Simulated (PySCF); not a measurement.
Calculated NMR data

[PySCF 2.14: shieldings: GIAO PBE0/pcSseg-1; GFN2-xTB structure; no relativistic terms; in vacuum; averaged over atoms made equivalent by symmetry, fast rotation or ring inversion; single conformer]

Chemical shifts δ = σref − σ; TMS for $^{1}$H (31.72 ppm), $^{13}$C (186.93 ppm), all at this level. Splittings of carbon signals by F and P are missing where no couplings were computed. Where no couplings were computed, multiplicities follow the n + 1 count of equivalent neighbours, and m marks all less simple cases (inequivalent or close neighbours, rings, F or P nearby). Shifts are as computed. Against solution values, carbons near 30 ppm lie about +3 ppm off and those near 130 ppm about +5 ppm. Of 1211 compounds with measured shifts, 218 miss one by over three times the rms of a fit or turn the order of signals round; such compounds aren't used in these exercises.

Compound 1 (C₈H₁₃OP). $^{1}$H NMR (400 MHz, computed): δ 6.83 (m, 1H), 6.60 (m, 1H), 6.38 (m, 1H), 6.08 (m, 1H), 5.39 (m, 1H), 5.37 (m, 1H), 2.66 (m, 1H), 2.63 (m, 1H), 2.58 (m, 1H), 2.35 (m, 1H), 1.42 (m, 3H). $^{13}$C{$^{1}$H} NMR (computed): δ 148.9, 142.8, 140.9, 123.0, 54.4, 45.3, 34.8, 10.9. Structure: `C=C[C@@H]1C[P@@](=O)(C=C)[C@@H]1C`.

Compound 2 (C₉H₁₂FN). $^{1}$H NMR (400 MHz, computed): δ 5.15 (m, 1H), 2.83 (m, 1H), 2.55 (m, 1H), 2.55 (m, 1H), 2.30 (m, 1H), 2.23 (m, 1H), 2.11 (m, 1H), 2.06 (m, 1H), 1.99 (m, 1H), 1.89 (m, 1H), 1.86 (m, 1H), 1.78 (m, 1H). $^{13}$C{$^{1}$H} NMR (computed): δ 125.7 (C), 84.4 (CH), 48.8 (CH2), 44.9 (CH), 42.8 (CH2), 41.7 (CH2), 40.2 (C), 34.0 (CH2), 26.7 (CH2). Structure: SMILES N#C[C@@H]1CCC[C@]12C[C@H](F)C2.

Compound 3 (C₄H₁₃FOSi₃). $^{1}$H NMR (400 MHz, computed): δ 5.53 (m, 2H), 5.46 (m, 1H), 4.35 (q, 2H), 4.03 (q, 2H), 3.58 (t, 3H), 1.36 (t, 3H). $^{13}$C{$^{1}$H} NMR (computed): δ 179.8 (C), 122.7 (CH), 70.2 (CH2), 17.8 (CH3). Structure: `CCO/C(=C\[SiH2]F)[SiH2][SiH3]`.

Run times: 3 timed runs behind this (PBE0/pcSseg-1 NMR shielding; inputs of 22 to 23 atoms) needed 47 to 57 s of wall time each, on one thread of Arm Neoverse V1 (where recorded). Some hosts were shared, so the times are rough.
